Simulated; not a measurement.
`CO[CH2][AlH2]` and `COCC=N` differ in one atom or group.

PBE0-D4/def2-TZVP geometries, multiplicity 1. Each molecule was computed in one conformer, which needn't be the lowest.

```csv
property,`CO[CH2][AlH2]`
HOMO energy (PBE/def2-TZVPP) / eV,-5.87
LUMO energy (PBE/def2-TZVPP) / eV,-2.14
LUMO energy (B3LYP/def2-TZVPP) / eV,-1.58
size of the dipole moment (ωB97M-V/def2-TZVPP) / D,1.38
LUMO energy (PBE0/def2-TZVPP) / eV,-1.35
HOMO–LUMO gap (PBE/def2-TZVPP) / eV,3.73
```

**Question.** What does the change do to each property? (An estimate is asked.)

**Answer.** The program gave:
```
                                          property  `COCC=N`  shift
                 HOMO energy (PBE/def2-TZVPP) / eV     -5.86   0.01
                 LUMO energy (PBE/def2-TZVPP) / eV     -1.56   0.58
               LUMO energy (B3LYP/def2-TZVPP) / eV     -0.68   0.90
size of the dipole moment (ωB97M-V/def2-TZVPP) / D      1.83   0.45
                LUMO energy (PBE0/def2-TZVPP) / eV     -0.41   0.94
               HOMO–LUMO gap (PBE/def2-TZVPP) / eV      4.30   0.57
```

With PBE0 the HOMO rises by 0.05 eV and the LUMO rises by 0.94 eV, so the gap widens by about 0.89 eV. PBE moves the HOMO by 0.01 eV and ωB97M-V by 0.06 eV. Dipoles are sizes alone; their direction can turn.

B3LYP here is the variant with VWN-RPA as its local correlation; programs differ in this.

Positive LUMOs are unbound, so they and the gaps depend on the basis.

Wall-clock times of runs on species here (11 to 12 atoms): PBE0-D4/def2-TZVPP single point (2 runs), 2.4 to 4.2 s each on 2 to 4 threads; wB97M-V/def2-TZVPP single point (2 runs), 10 to 17 s each on 2 to 4 threads; PBE0-D4/def2-TZVP relaxation (2 runs), 21 to 31 s each on 2 to 4 threads; PBE0-D4/def2-TZVP vibrational analysis, 3.2 min on 2 threads. The processor was Arm Neoverse V1. The hosts were shared, so the times are rough. The program was a development build.
